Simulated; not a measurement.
The gradient vanishes at this geometry of SeO2 (point group D∞h).

```xyz
3

Se     0.0000     0.0000     0.0000
O      0.0000     0.0000     1.6955
O      0.0000     0.0000    -1.6955
```
Charge 0, spin multiplicity 1.

Task: Minimum or saddle, according to PBE/def2-TZVP, restricted?

Result: Saddle of order 2, 462i, 462i cm⁻¹. Harmonic wavenumbers (cm⁻¹): 462i, 462i, 750, 787. The lowest imaginary mode moves mainly O2, O3. Stepping along it and relaxing lowers the energy by 54.0 kcal/mol: the bonds are kept, in a shape that is bent, 114° (that point against this one: O–Se 1.63 against 1.70 Å; sorted bond angles differing by up to 66°), and the point group is then C2v (minimum).
